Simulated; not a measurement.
Neutral thorium inside a hard spherical wall (all orbitals vanish at R), configuration held at [Rn] 6d2 7s2 and not refilled when levels cross. Calculated with a radial shooting solver on a logarithmic mesh with Libxc functionals: scalar-relativistic Kohn-Sham, r2SCAN, spin-unpolarised, spherical densities, finite nucleus; meta-GGA in the generalised Kohn-Sham scheme; Fermi nuclear charge, rms radius 5.7848 fm. Eigenvalues in eV, with the zero of energy where the potential of the charges vanishes at infinity; a dash marks a level that is unbound or too diffuse for the functional's potential to be trusted. A positive occupied level is held by the wall or, in an anion where self-interaction has pushed it up, behind a barrier. The pressure on the wall is -dE/dV.

R (bohr),E (hartree),kinetic (hartree),e(6s),e(6p),e(7s),e(6d),"e(7p, empty)","e(7d, empty)",pressure (GPa)
free,-26436.6049,30783.533,-46.944,-24.110,-4.522,-3.024,-1.069,-,0
15,-26436.6049,30783.534,-46.943,-24.109,-4.521,-3.023,-1.056,1.646,0.000121
10,-26436.6025,30783.557,-46.800,-23.971,-4.416,-2.906,-0.745,3.916,0.0595
8,-26436.5855,30783.682,-46.226,-23.422,-3.936,-2.437,0.243,6.849,0.741
6,-26436.4514,30784.383,-44.031,-21.382,-1.493,-0.494,4.542,15.707,10.5
5,-26436.1559,30785.701,-41.369,-18.974,2.679,2.262,11.243,27.042,47.5
4,-26435.1160,30790.123,-35.808,-13.786,14.677,9.234,28.668,52.437,287
3,-26430.2668,30809.032,-21.308,2.163,57.678,32.454,83.563,122.45,2680
2.5,-26421.6675,30839.363,-3.045,24.894,118.25,65.214,155.39,207.46,10300
2,-26396.4207,30922.508,43.795,84.636,261.58,145.50,318.08,389.95,50800

Time and hardware: 10 timed runs behind this took 0.14 to 0.16 s of wall time each (median 0.15 s), on one thread (processor not recorded).
